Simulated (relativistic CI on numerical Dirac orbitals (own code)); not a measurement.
# Energy levels of Cf VII

Computed by Dirac-Coulomb-Breit CI, KLI orbitals optimised for each configuration, QED by a radiative potential, valence Slater integrals scaled by 0.85 (own radial code, finite nucleus).

Configurations in the expansion (outside the closed core [Rn]): 5f6.

The lowest level is 5f6 5D_0, with 43 % of that term; Hund's rules for 5f6 give 7F with J = 0, of which the calculation keeps J, while another term leads.

| No. | Configuration | Term | J | E (eV) | % | Landé g |
| --- | --- | --- | --- | --- | --- | --- |
| 1 | 5f6 | 5D | 0 | 0.0000 | 43 |  |
| 2 | 5f6 | 7F | 1 | 0.7432 | 56 | 1.497 |
| 3 | 5f6 | 7F | 2 | 1.3689 | 73 | 1.473 |
| 4 | 5f6 | 7F | 3 | 1.8584 | 79 | 1.456 |
| 5 | 5f6 | 7F | 4 | 2.2485 | 77 | 1.443 |
| 6 | 5f6 | 7F | 0 | 2.5151 | 55 |  |
| 7 | 5f6 | 7F | 5 | 2.5355 | 69 | 1.425 |
| 8 | 5f6 | 7F | 6 | 2.5990 | 45 | 1.340 |
| 9 | 5f6 | 5D | 1 | 3.4532 | 37 | 1.421 |
| 10 | 5f6 | 5L | 6 | 3.5165 | 34 | 0.964 |
| 11 | 5f6 | 3F | 2 | 4.0610 | 33 | 0.751 |
| 12 | 5f6 | 5H | 3 | 4.2553 | 28 | 0.861 |
| 13 | 5f6 | 5D | 2 | 4.2778 | 60 | 1.369 |
| 14 | 5f6 | 5L | 7 | 4.3768 | 54 | 0.993 |
| 15 | 5f6 | 5H | 5 | 4.4106 | 21 | 1.036 |
| 16 | 5f6 | 5H | 4 | 4.4907 | 26 | 0.962 |
| 17 | 5f6 | 5L | 6 | 4.7085 | 29 | 1.085 |
| 18 | 5f6 | 5D | 3 | 4.8854 | 40 | 1.242 |
| 19 | 5f6 | 5L | 8 | 4.9059 | 60 | 1.049 |
| 20 | 5f6 | 5L | 10 | 5.0376 | 40 | 1.105 |
| 21 | 5f6 | 5G | 4 | 5.0820 | 29 | 1.132 |
| 22 | 5f6 | 5G | 5 | 5.2248 | 17 | 1.068 |
| 23 | 5f6 | 5L | 9 | 5.2271 | 64 | 1.103 |
| 24 | 5f6 | 5G | 2 | 5.2573 | 34 | 1.069 |
| 25 | 5f6 | 5D | 0 | 5.3560 | 59 |  |
| 26 | 5f6 | 5G | 3 | 5.4427 | 35 | 1.163 |
| 27 | 5f6 | 5H | 7 | 5.4472 | 36 | 1.142 |
| 28 | 5f6 | 5H | 4 | 5.5608 | 25 | 0.929 |
| 29 | 5f6 | 5K | 6 | 5.6260 | 23 | 1.091 |
| 30 | 5f6 | 5H | 3 | 5.6261 | 31 | 0.937 |
| 31 | 5f6 | 5I | 5 | 5.6633 | 36 | 1.057 |
| 32 | 5f6 | 5G | 4 | 5.7094 | 32 | 1.029 |
| 33 | 5f6 | 5K | 5 | 5.7493 | 35 | 1.003 |
| 34 | 5f6 | 5F | 1 | 5.8150 | 58 | 0.416 |
| 35 | 5f6 | 3K | 8 | 6.0471 | 24 | 1.072 |
| 36 | 5f6 | 5I | 6 | 6.0606 | 25 | 1.083 |
| 37 | 5f6 | 5G | 2 | 6.1285 | 49 | 0.742 |
| 38 | 5f6 | 5D | 4 | 6.1351 | 36 | 1.221 |
| 39 | 5f6 | 5K | 7 | 6.2112 | 33 | 1.086 |
| 40 | 5f6 | 5I | 8 | 6.2149 | 41 | 1.142 |
| 41 | 5f6 | 5K | 6 | 6.2424 | 31 | 1.033 |
| 42 | 5f6 | 3O | 10 | 6.2684 | 47 | 1.024 |
| 43 | 5f6 | 5G | 3 | 6.3430 | 31 | 0.987 |
| 44 | 5f6 | 5P | 2 | 6.3541 | 24 | 1.118 |
| 45 | 5f6 | 5H | 5 | 6.4052 | 39 | 1.066 |

Energies count from the lowest computed level.

The mean weight of the leading LS term, summed over parents, in these 45 levels is 41 %, and that of the leading jj configuration (from the same eigenvectors) 54 %, so jj coupling describes them better and the LS labels are nominal.

One configuration and one scale for all Slater integrals: terms of lower spin can come out thousands of cm⁻¹ low, and their order can be wrong.

LS names give the leading component of a level, which can be under half, so a name can repeat, a term be missing and a line seem to break the LS rules.

Time and hardware: the calculation behind this needed 0.21 s of wall time on one thread (processor not recorded).
